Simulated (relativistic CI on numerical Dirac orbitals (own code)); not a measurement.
**What each ingredient does to the levels of Hs CIV**

Base calculation: Dirac-Coulomb-Breit CI, orbitals from a KLI potential per configuration, QED by a radiative potential, unscaled Slater integrals.

Configuration list (outside the closed core 1s2): 2s²2p, 2s2p², 2p³, 2s²3s, 2s²3p, 2s²3d, 2p²3s, 2p²3p, 2s2p3s, 2p²3d, 2s2p3p, 2s²4s, 2s2p3d, 2s²4p, 2s²4d, 2s²4f. Levels of other configurations are missing.

Variants: (1) only the first 3 configurations. Shifts of the energy above 2s²2p ²P°1/2, in eV, for the lowest level and the first level of each name with at least 55 % of one term (blank where a level changes its place among those of its configuration and J or its character, or is not in the variant):

| Level | Base | Δ(1) |
| --- | --- | --- |
| 2s²2p ²P°1/2 | 0.0 | 0.0 |
| 2s²2p ²P°3/2 | 9351.9 | -1.3 |
| 2s2p² ⁴P3/2 | 9704.3 | -1.2 |
| 2s2p² ²D5/2 | 9741.6 | -1.1 |
| 2s2p² ²D3/2 | 9884.7 | -0.5 |
| 2s2p² ²P1/2 | 9889.7 | -0.6 |
| 2s2p² ⁴P5/2 | 19085.9 | -1.8 |
| 2s2p² ²S1/2 | 19280.8 | -1.6 |
| 2s2p² ²P3/2 | 19283.1 | -1.2 |
| 2p³ ⁴S°3/2 | 19667.9 | -1.5 |
| 2p³ ²D°5/2 | 19681.2 | -1.3 |
| 2p³ ²P°1/2 | 19792.8 | -1.1 |
| 2s²3s ²S1/2 | 27831.4 |  |
| 2s²3p ²P°1/2 | 27988.0 |  |
| 2s2p3s ⁴P°1/2 | 28164.9 |  |
| 2s2p3s ⁴P°3/2 | 28196.1 |  |
| 2s2p3s ²P°1/2 | 28272.1 |  |
| 2s2p3p ⁴D1/2 | 28291.0 |  |
| 2s²3p ²P°3/2 | 30754.1 |  |
| 2s²3d ²D3/2 | 30834.7 |  |
| 2s2p3d ⁴F°3/2 | 31153.2 |  |
| 2s²3d ²D5/2 | 31428.9 |  |

At this charge energies of transitions that change n are usually good to better than 1 %, and those within a shell (Δn = 0) to a few per cent.

Ionisation energy from the two ground configurations alone: base 48095.2 eV. The NIST ASD value (theoretical) is 48100 eV.

LS names give the leading component of a level, which can be under half, so a name can repeat, a term be missing and a line seem to break the LS rules.

Run times: of two timed runs behind this, the shorter took 0.2 s of wall time and the longer 2.1 s, on one thread (processor not recorded).
